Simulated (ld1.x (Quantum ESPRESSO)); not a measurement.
## Pseudopotential generation for chromium: TM, PBE, scalar-relativistic.

Input for ld1.x (Quantum ESPRESSO) 7.5:

```
&input
   title='Cr', zed=24., rel=1, dft='PBE', iswitch=3,
   config='[Ar] 3d6 4s0 4p0',
   nld=3, rlderiv=1.70, eminld=-7.0, emaxld=5.0, deld=0.02
 /
 &inputp
   pseudotype=2, tm=.true., lloc=0,
   nlcc=.true., new_core_ps=.true., rcore=0.95,
   file_pseudopw='Cr.UPF', file_wfcaegen='ae.wfc', file_wfcncgen='nc.wfc', file_beta='beta', file_chi='chi'
 /
3
3P  2  1   6.00   0.00  1.10  1.10  0.0
3D  3  2   6.00   0.00  1.55  1.55  0.0
3S  1  0   2.00   0.00  1.40  1.40  0.0
 &test
   configts(1)='3s2 3p6 3d6 4s0 4p0'
 /
```

Command:

```bash
ld1.x < Cr.in > Cr.out
```

Resulting log (shortened: banner, matrices, multipoles, cross overlaps and the repeated all-electron block are left out):

```
Program LD1 v.7.5
     --------------------------- All-electron run ----------------------------

     Cr
     scalar relativistic calculation

     atomic number is 24.00
     dft =PBE   lsd =0 sic =0 latt =0  beta=0.20 tr2=1.0E-14
     Exchange-correlation= PBE
                           (   1   4   3   4   0   0   0)
     mesh =1183 r(mesh) =  99.18097 a.u. xmin = -7.00 dx = 0.01250
     1 Ry =  13.60569312 eV, c = 137.03599908

     n l     nl                  e(Ry)          e(Ha)          e(eV)
     1 0     1S 1( 2.00)      -432.0943      -216.0471     -5878.9422
     2 0     2S 1( 2.00)       -48.8586       -24.4293      -664.7545
     2 1     2P 1( 6.00)       -41.0375       -20.5187      -558.3433
     3 0     3S 1( 2.00)        -5.2753        -2.6376       -71.7738
     3 1     3P 1( 6.00)        -3.1833        -1.5916       -43.3107
     3 2     3D 1( 6.00)        -0.0979        -0.0490        -1.3325
     4 0     4S 1( 0.00)        -0.2613        -0.1306        -3.5551
     4 1     4P 1( 0.00)        -0.0624        -0.0312        -0.8488

     final scf error:  3.4E-15 reached in  36 iterations

     Etot =   -2100.931120 Ry,   -1050.465560 Ha,  -28584.624093 eV

     Ekin =    2122.177345 Ry,    1061.088673 Ha,   28873.693712 eV
     Encl =   -5017.140324 Ry,   -2508.570162 Ha,  -68261.671600 eV
     Eh   =     891.440925 Ry,     445.720463 Ha,   12128.671668 eV
     Exc  =     -97.409067 Ry,     -48.704533 Ha,   -1325.317872 eV

     normalization and overlap integrals

     s(1S/1S) =  1.000000  <r> =   0.0636  <r2> =    0.0054  r(max) =   0.0417
     s(2S/2S) =  1.000000  <r> =   0.2931  <r2> =    0.1015  r(max) =   0.2428
     s(2P/2P) =  1.000000  <r> =   0.2598  <r2> =    0.0831  r(max) =   0.1988
     s(3S/3S) =  1.000000  <r> =   0.9046  <r2> =    0.9463  r(max) =   0.7764
     s(3P/3P) =  1.000000  <r> =   0.9714  <r2> =    1.1177  r(max) =   0.7961
     s(3D/3D) =  1.000003  <r> =   1.7896  <r2> =    5.0771  r(max) =   0.8581
     s(4S/4S) =  1.000000  <r> =   3.5989  <r2> =   15.2332  r(max) =   2.8489
     s(4P/4P) =  1.000000  <r> =   5.8413  <r2> =   41.3342  r(max) =   4.3036

     ------------------------ End of All-electron run ------------------------

     --------------------- Generating NC pseudopotential ---------------------

      Generating local pot.: lloc=0, matching radius rcloc =   1.4000

      Computing core charge for nlcc:

       r > 0.96 : true rho core
      Core charge pseudized with two Bessel functions
      Integrated core pseudo-charge :   0.24

      Wfc   3P  rcut= 1.102  Using Troullier-Martins method

      Wfc   3D  rcut= 1.564  Using Troullier-Martins method

     ------------------- End of pseudopotential generation -------------------

     Computing logarithmic derivative in   1.69590
     Computing logarithmic derivative in   1.69590
     Computing the partial wave expansion
       no projector for channel:   0
     R is outside the sphere for l=    1 j= 0.00
     R is outside the sphere for l=    2 j= 0.00

     ---------------------- Testing the pseudopotential ----------------------

     Cr
     scalar relativistic calculation

     atomic number is 24.00   valence charge is 14.00
     dft =PBE   lsd =0 sic =0 latt =0  beta=0.20 tr2=1.0E-14
     mesh =1183 r(mesh) =  99.18097 xmin = -7.00 dx = 0.01250

     n l     nl             e AE (Ry)        e PS (Ry)    De AE-PS (Ry)
     1 0     3S   1( 2.00)       -5.27528       -5.27528       -0.00000
     2 1     3P   1( 6.00)       -3.18328       -3.18333        0.00005
     3 2     3D   1( 6.00)       -0.09794       -0.09794        0.00000
     2 0     4S   1( 0.00)       -0.26129       -0.29309        0.03180  !
     3 1     4P   1( 0.00)       -0.06238       -0.06495        0.00256

     eps = 7.8E-15  iter = 24

     Etot =   -2100.931120 Ry,   -1050.465560 Ha,  -28584.624093 eV
     Etotps =  -172.658497 Ry,     -86.329249 Ha,   -2349.138530 eV

     Ekin =      82.127028 Ry,      41.063514 Ha,    1117.395139 eV
     Encl =    -357.628478 Ry,    -178.814239 Ha,   -4865.783319 eV
     Ehrt =     147.954055 Ry,      73.977028 Ha,    2013.017473 eV
     Ecxc =     -20.464740 Ry,     -10.232370 Ha,    -278.436974 eV
     (Ecc =      -0.246669 Ry,      -0.123334 Ha,      -3.356099 eV)
     Epseu=     -24.646363 Ry,     -12.323181 Ha,    -335.330849 eV

     ---------------------- End of pseudopotential test ----------------------
```

Generation and configuration tests took about 1.3 s on one core of a shared server CPU.
